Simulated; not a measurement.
Molecular dynamics of BFH4O2

input.yaml

```yaml
crystal:
  periodic: [false, false, false]
  atoms:
    - { symbol: B, position_ang: [-0.011546, 0.21212, 0.023062] }
    - { symbol: O, position_ang: [0.134245, -0.032824, 1.561891] }
    - { symbol: H, position_ang: [-0.730205, -0.252314, 1.924652] }
    - { symbol: O, position_ang: [1.080734, -0.184538, -0.696858] }
    - { symbol: H, position_ang: [1.455667, -0.999281, -0.364439] }
    - { symbol: F, position_ang: [-1.269841, -0.094258, -0.356672] }
    - { symbol: H, position_ang: [0.048786, 1.560519, 0.195201] }
    - { symbol: H, position_ang: [0.10276, 1.119475, 1.133864] }
basis:
  gaussian: { orbitals: "6-31G*" }
hamiltonian:
  xc: { name: BHLYP }
  dispersion: d4
md:
  timestep: 0.5
  n_steps: 200
  ensemble: nve
  temperature: 100.0
  initial_velocities: maxwell_boltzmann
  seed: 4306
```

Command:

```bash
$ dft run input.yaml --threads 1 --pin off --max-ram 2048MiB --backend cpu --events-out ev --progress --plain --runs-dir out
```

It starts at the highest image of a converged band. Of that band: Neighbouring images differ by up to 1.8 eV, so the band resolves the path poorly. A vibrational analysis at the climbing image gives 2 clearly imaginary modes (1671i, 200i cm⁻¹): a point of higher order. A lower path may pass nearby, or the ends, which weren't checked, may share the extra mode.

Output, in part (step lines, the closing report, with atoms numbered from 0):

```
md step     0: t =     0.00 fs  T =   100.0 K  F+E_penalty+E_count = -7549.93920322 eV  E_kin = 0.077556 eV  conserved = -7549.86164723 eV  (25 SCF iters)
md step     1: t =     0.50 fs  T =    97.2 K  F+E_penalty+E_count = -7549.93696627 eV  E_kin = 0.075351 eV  conserved = -7549.86161560 eV  (24 SCF iters)
md step     2: t =     1.00 fs  T =    90.1 K  F+E_penalty+E_count = -7549.93140985 eV  E_kin = 0.069892 eV  conserved = -7549.86151822 eV  (24 SCF iters)
md step     3: t =     1.50 fs  T =    80.8 K  F+E_penalty+E_count = -7549.92405714 eV  E_kin = 0.062654 eV  conserved = -7549.86140283 eV  (24 SCF iters)
md step     4: t =     2.00 fs  T =    71.4 K  F+E_penalty+E_count = -7549.91668988 eV  E_kin = 0.055360 eV  conserved = -7549.86132989 eV  (23 SCF iters)
md step     5: t =     2.50 fs  T =    63.3 K  F+E_penalty+E_count = -7549.91043676 eV  E_kin = 0.049105 eV  conserved = -7549.86133160 eV  (24 SCF iters)
md step     6: t =     3.00 fs  T =    56.6 K  F+E_penalty+E_count = -7549.90529253 eV  E_kin = 0.043903 eV  conserved = -7549.86138910 eV  (24 SCF iters)
md step     7: t =     3.50 fs  T =    50.2 K  F+E_penalty+E_count = -7549.90039659 eV  E_kin = 0.038947 eV  conserved = -7549.86144916 eV  (24 SCF iters)
[... lines left out ...]
Total energy: -7551.02955574 eV, -277.4952179019 hartree
Atom 0 at    -0.116945     0.295282    -1.244439 Å, force    -0.012348     0.761830    -3.487887 eV/Å
Atom 1 at    -0.056352    -0.153902     2.860048 Å, force     0.928369     0.777968     2.114474 eV/Å
Atom 2 at    -0.124180    -0.413554     3.831725 Å, force     0.159757     0.600725    -2.223247 eV/Å
Atom 3 at     1.124340    -0.155103    -1.093680 Å, force    -0.157566    -1.122123     1.904241 eV/Å
Atom 4 at     1.047314    -0.751167    -0.312991 Å, force     0.776761     0.553986    -0.630626 eV/Å
Atom 5 at    -1.098291    -0.005550    -0.456789 Å, force    -0.692443    -0.189220     1.095322 eV/Å
Atom 6 at    -0.345890     0.835108    -2.333180 Å, force     0.039691    -0.003613     1.206315 eV/Å
Atom 7 at     0.529814     0.648783     2.877621 Å, force    -1.042221    -1.379554     0.021407 eV/Å
Dipole moment:     0.216643     0.041159     0.637548 e Å
```

The steps, from the saved trajectory:

```json
{"time (fs)": "0", "T (K)": "100", "potential energy less start (eV)": "0.000", "conserved less start (meV/atom)": "0.00"}
{"time (fs)": "3", "T (K)": "57", "potential energy less start (eV)": "0.034", "conserved less start (meV/atom)": "0.03"}
{"time (fs)": "6", "T (K)": "16", "potential energy less start (eV)": "0.066", "conserved less start (meV/atom)": "0.06"}
{"time (fs)": "9", "T (K)": "57", "potential energy less start (eV)": "0.034", "conserved less start (meV/atom)": "0.03"}
{"time (fs)": "12", "T (K)": "187", "potential energy less start (eV)": "-0.067", "conserved less start (meV/atom)": "0.06"}
{"time (fs)": "15", "T (K)": "512", "potential energy less start (eV)": "-0.320", "conserved less start (meV/atom)": "-0.06"}
{"time (fs)": "18", "T (K)": "1007", "potential energy less start (eV)": "-0.704", "conserved less start (meV/atom)": "-0.13"}
{"time (fs)": "21", "T (K)": "1243", "potential energy less start (eV)": "-0.886", "conserved less start (meV/atom)": "0.02"}
{"time (fs)": "24", "T (K)": "1641", "potential energy less start (eV)": "-1.198", "conserved less start (meV/atom)": "-0.33"}
{"time (fs)": "27", "T (K)": "1572", "potential energy less start (eV)": "-1.142", "conserved less start (meV/atom)": "-0.01"}
{"time (fs)": "30", "T (K)": "1404", "potential energy less start (eV)": "-1.010", "conserved less start (meV/atom)": "0.08"}
{"time (fs)": "33", "T (K)": "1623", "potential energy less start (eV)": "-1.183", "conserved less start (meV/atom)": "-0.25"}
{"time (fs)": "36", "T (K)": "1793", "potential energy less start (eV)": "-1.315", "conserved less start (meV/atom)": "-0.23"}
{"time (fs)": "39", "T (K)": "1655", "potential energy less start (eV)": "-1.205", "conserved less start (meV/atom)": "0.07"}
{"time (fs)": "42", "T (K)": "1704", "potential energy less start (eV)": "-1.246", "conserved less start (meV/atom)": "-0.28"}
{"time (fs)": "45", "T (K)": "1505", "potential energy less start (eV)": "-1.091", "conserved less start (meV/atom)": "-0.18"}
{"time (fs)": "48", "T (K)": "1361", "potential energy less start (eV)": "-0.977", "conserved less start (meV/atom)": "0.04"}
{"time (fs)": "51", "T (K)": "1448", "potential energy less start (eV)": "-1.046", "conserved less start (meV/atom)": "-0.15"}
{"time (fs)": "54", "T (K)": "1449", "potential energy less start (eV)": "-1.048", "conserved less start (meV/atom)": "-0.24"}
{"time (fs)": "57", "T (K)": "1281", "potential energy less start (eV)": "-0.915", "conserved less start (meV/atom)": "0.12"}
{"time (fs)": "60", "T (K)": "1533", "potential energy less start (eV)": "-1.111", "conserved less start (meV/atom)": "-0.05"}
{"time (fs)": "63", "T (K)": "1749", "potential energy less start (eV)": "-1.281", "conserved less start (meV/atom)": "-0.20"}
{"time (fs)": "66", "T (K)": "1754", "potential energy less start (eV)": "-1.283", "conserved less start (meV/atom)": "-0.05"}
{"time (fs)": "69", "T (K)": "1653", "potential energy less start (eV)": "-1.203", "conserved less start (meV/atom)": "0.12"}
{"time (fs)": "72", "T (K)": "1652", "potential energy less start (eV)": "-1.205", "conserved less start (meV/atom)": "-0.17"}
{"time (fs)": "75", "T (K)": "1548", "potential energy less start (eV)": "-1.124", "conserved less start (meV/atom)": "-0.04"}
{"time (fs)": "78", "T (K)": "1539", "potential energy less start (eV)": "-1.116", "conserved less start (meV/atom)": "0.01"}
{"time (fs)": "81", "T (K)": "1384", "potential energy less start (eV)": "-0.996", "conserved less start (meV/atom)": "-0.04"}
{"time (fs)": "84", "T (K)": "1362", "potential energy less start (eV)": "-0.980", "conserved less start (meV/atom)": "-0.16"}
{"time (fs)": "87", "T (K)": "1372", "potential energy less start (eV)": "-0.987", "conserved less start (meV/atom)": "0.01"}
{"time (fs)": "90", "T (K)": "1498", "potential energy less start (eV)": "-1.085", "conserved less start (meV/atom)": "-0.09"}
{"time (fs)": "93", "T (K)": "1533", "potential energy less start (eV)": "-1.112", "conserved less start (meV/atom)": "-0.14"}
{"time (fs)": "96", "T (K)": "1574", "potential energy less start (eV)": "-1.144", "conserved less start (meV/atom)": "-0.10"}
{"time (fs)": "99", "T (K)": "1520", "potential energy less start (eV)": "-1.101", "conserved less start (meV/atom)": "-0.02"}
```

The run went to its last step. The conserved energy stayed within 0.36 meV per atom of its start (net change 0.034 meV per atom), so the integration is sound. The kinetic energy rose, since the run started high on the potential surface and went downhill. It ends in pieces (BFH2O + H2O), so much of that is their flight and rotation, not heat. A run of 0.1 ps of so small a system gives no equilibrium averages. The orbitals stay closed-shell, which can raise the energy where a bond breaks towards radicals; this wasn't checked here.

Between its relaxed ends the band would form B1–H7, O2–H8 and break B1–O2, H7–H8. These pairs go: B1–H7 1.36 → 1.24 Å, O2–H8 1.23 → 0.99 Å, B1–O2 1.56 → 4.13 Å, H7–H8 1.04 → 5.29 Å. In the last frame they stand as after the step (other bonds may differ from the relaxed reactants and products). It ends as BFH2O + H2O. Pairs count as bonded within 1.25 times the sum of covalent radii (0.12 Å more for H–H).

Last frame:

```xyz
8
Properties=species:S:1:pos:R:3
B -0.117 0.295 -1.244
O -0.056 -0.154 2.860
H -0.124 -0.414 3.832
O 1.124 -0.155 -1.094
H 1.047 -0.751 -0.313
F -1.098 -0.006 -0.457
H -0.346 0.835 -2.333
H 0.530 0.649 2.878
```

Run time: 6 min on 1 thread of Arm Neoverse V2 (shared host), peak memory 0.12 GiB.
